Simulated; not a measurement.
Results of a calculation; reference values are marked as such.
No0.75+, 101.25 electrons, occupied as [Rn] 5f12.25 7s1 7p2 (fractional occupations, a model configuration).

Level of theory: Dirac Kohn-Sham, PBE, spin-unpolarised, spherical densities, point nucleus; open shells are shared between the two j in proportion to 2j + 1 (a radial shooting solver on a logarithmic mesh with Libxc functionals).

Energy parts (eV):
| part | energy |
|---|---|
| total | -1001679.83 |
| kinetic | 1320762.13 |
| electron-nucleus | -2672366.82 |
| Hartree | 365794.93 |
| exchange-correlation | -15870.08 |

Orbitals (lengths in bohr, moments of r in powers of bohr; r(max) is where P^2 peaks):
orbital      occ.  eigenvalue (eV)    r(max)  small-component weight
1s1/2           2        -150020.1  0.006594                1.64e-01
2s1/2           2        -29197.51   0.04101                3.95e-02
2p1/2           2        -28221.25   0.02829                3.96e-02
2p3/2           4        -21721.52   0.03864                3.18e-02
3s1/2           2        -7614.507    0.1167                1.37e-02
3p1/2           2        -7175.553    0.1073                1.37e-02
3p3/2           4        -5637.508    0.1276                1.14e-02
3d3/2           4        -4981.482   0.09731                1.13e-02
3d5/2           6        -4691.547    0.1025                1.07e-02
4s1/2           2        -2063.865    0.2587                5.18e-03
4p1/2           2        -1861.213    0.2539                5.07e-03
4p3/2           4        -1439.932    0.2920                4.18e-03
4d3/2           4        -1130.413    0.2784                3.96e-03
4d5/2           6        -1056.736    0.2888                3.76e-03
4f5/2           6        -648.9128    0.2400                3.42e-03
4f7/2           8        -628.2024    0.2445                3.34e-03
5s1/2           2        -492.8809    0.5240                1.83e-03
5p1/2           2        -408.6568    0.5341                1.72e-03
5p3/2           4        -297.5576    0.6092                1.38e-03
5d3/2           4        -176.8136    0.6417                1.15e-03
5d5/2           6        -160.4835    0.6648                1.08e-03
6s1/2           2         -82.1371     1.089                4.58e-04
6p1/2           2         -56.2818     1.173                3.73e-04
6p3/2           4         -37.9687     1.382                2.59e-04
5f5/2        5.25         -26.6120    0.7706                6.25e-04
5f7/2           7         -24.0712    0.7866                5.94e-04
7s1/2           1         -12.7426     2.691                6.73e-05
7p1/2    0.666667          -7.9956     3.250                4.38e-05
7p3/2     1.33333          -6.1843     3.850                3.25e-05

The highest occupied level is 7p3/2 at -6.184 eV. The density falls to 0.001 e/bohr^3 at r = 5.32 bohr. Summed over all electrons, <r^2> = 94.29 bohr^2, which gives a Langevin (diamagnetic) susceptibility term of -74.7 x 10^-6 cm^3/mol.

Cost: the calculation behind this took 0.26 s of wall time on one thread (processor not recorded).
